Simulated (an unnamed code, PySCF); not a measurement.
Reaction R1 → P1, each structure at its B3LYP-D3(BJ)/def2-TZVP stationary point, reached from a drawn start; harmonic modes at that level show minima.
R1, BFH6OSi (SMILES BO[SiH3].F) (charge 0, multiplicity 1):
```xyz
10

Si    -1.363     0.183     0.139
O      0.302    -0.021    -0.021
B      1.337     0.768     0.371
H     -1.869    -0.959     0.921
H     -1.933     0.188    -1.220
H     -1.615     1.463     0.832
H      1.109     1.799     0.931
H      2.441     0.390     0.135
F      0.853    -2.317    -1.265
H      0.740    -1.495    -0.823
```
P1, BFH6OSi (SMILES BO.F[SiH3]) (charge 0, multiplicity 1, Z-matrix in Å and degrees):
```
F
Si 1 1.6210
H 2 1.4739 1 107.73
H 2 1.4740 3 111.62 1 118.08
H 2 1.4756 3 111.29 4 124.99
H 1 1.9440 2 130.31 3 60.22
O 6 0.9672 1 160.24 2 -0.03
B 7 1.3450 6 113.56 1 0.08
H 8 1.1928 7 117.70 6 -180.00
H 8 1.2011 9 121.68 7 179.99
```

```
level                                                                 reaction energy (kJ/mol)  minus MP2/CBS(aug-cc-pV(T+d)Z, aug-cc-pV(Q+d)Z) + ΔCCSD(T)/aug-cc-pV(T+d)Z
--------------------------------------------------------------------  ------------------------  --------------------------------------------------------------------------
SVWN5/def2-TZVPPD                                                                        -29.2                                                                         5.6
BLYP/def2-TZVPPD                                                                         -39.5                                                                        -4.8
revPBE/def2-TZVPPD                                                                       -38.2                                                                        -3.4
r2SCAN/def2-TZVPPD                                                                       -38.2                                                                        -3.5
r2SCAN-D3(BJ)/def2-TZVPPD                                                                -37.8                                                                        -3.1
r2SCAN-D4/def2-TZVPPD                                                                    -37.9                                                                        -3.2
B97M-V/def2-TZVPPD                                                                       -42.8                                                                        -8.1
PBE0-D4/def2-TZVPPD                                                                      -33.7                                                                         1.1
BHLYP/def2-TZVPPD                                                                        -38.3                                                                        -3.6
BHLYP-D4/def2-TZVPPD                                                                     -35.5                                                                        -0.7
M06-2X/def2-TZVPPD                                                                       -33.6                                                                         1.2
CAM-B3LYP-D3(BJ)/def2-TZVPPD                                                             -36.1                                                                        -1.3
CAM-B3LYP-D4/def2-TZVPPD                                                                 -36.0                                                                        -1.3
B2PLYP/def2-TZVPPD                                                                       -36.2                                                                        -1.5
B2PLYP-D3(BJ)/def2-TZVPPD                                                                -34.3                                                                         0.4
B2PLYP-D4/def2-TZVPPD                                                                    -34.9                                                                        -0.2
MP2/CBS(aug-cc-pV(T+d)Z, aug-cc-pV(Q+d)Z)                                                -32.4                                                                         2.4
SCS-MP2/aug-cc-pV(D+d)Z                                                                  -36.8                                                                        -2.1
CCSD(T)/aug-cc-pV(D+d)Z                                                                  -36.2                                                                        -1.5
MP2/CBS(aug-cc-pV(T+d)Z, aug-cc-pV(Q+d)Z) + ΔCCSD(T)/aug-cc-pV(T+d)Z                     -34.7                                                                         0.0
```

 The comparison column counts from a level with limits of its own.

P less R. No zero-point or thermal terms. One arrangement of each flexible species, with no search for the lowest. No counterpoise correction.

Frozen-core correlation throughout. CBS: X⁻³ extrapolation of the correlation energy, Hartree–Fock from the larger set.

Run with the unnamed code (Gaussian basis) for Hartree–Fock, density functionals and correlated methods; PySCF for M06-2X and the D3/D4 terms. Each number belongs to the level named beside it.

The unnamed code is a quantum-chemistry and plane-wave program.
